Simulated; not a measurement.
Values are calculated unless marked as measured or tabulated.
Mt, 109 electrons, occupied as [Rn] 5f14 6d7 7s2 (a chosen configuration; the ground configuration is not known). Code: a radial shooting solver on a logarithmic mesh with Libxc functionals. Model: Dirac Kohn-Sham, LDA (Slater exchange, Perdew-Wang correlation), spin-unpolarised, spherical densities, point nucleus; open shells fill j = l - 1/2 first.

Normalised radial functions P(r) = r R(r) (large component), r in bohr:

r,6p1/2,6d3/2
0.002579,0.0771,0.0005
0.003524,0.0988,0.0010
0.004814,0.1266,0.0020
0.006577,0.1605,0.0040
0.008985,0.1981,0.0080
0.01227,0.2319,0.0159
0.01677,0.2457,0.0307
0.02291,0.2132,0.0566
0.03155,0.1018,0.0983
0.0431,-0.0856,0.1500
0.05888,-0.2793,0.1907
0.08044,-0.3171,0.1737
0.1099,-0.0603,0.0512
0.1501,0.3456,-0.1495
0.2051,0.4086,-0.2630
0.2802,-0.1297,-0.1018
0.3828,-0.6409,0.2479
0.523,-0.2656,0.3797
0.7145,0.6945,0.0472
0.9761,1.1651,-0.4830
1.344,0.8534,-0.7948
1.836,0.3558,-0.7481
2.509,0.0846,-0.5114
3.427,0.0104,-0.2678
4.682,0.0006,-0.1051
6.397,0.0000,-0.0285
8.739,0.0000,-0.0048

6p1/2: eigenvalue -77.236 eV, 4 radial nodes at r = 0.0378, 0.115, 0.264, 0.572 bohr, <r> = 1.08 bohr, 90 % of the charge inside 1.54 bohr. 6d3/2: eigenvalue -7.242 eV, 3 radial nodes at r = 0.120, 0.308, 0.735 bohr, <r> = 1.90 bohr, 90 % of the charge inside 2.93 bohr.

The calculation behind this took 0.24 s of wall time on one thread (processor not recorded).
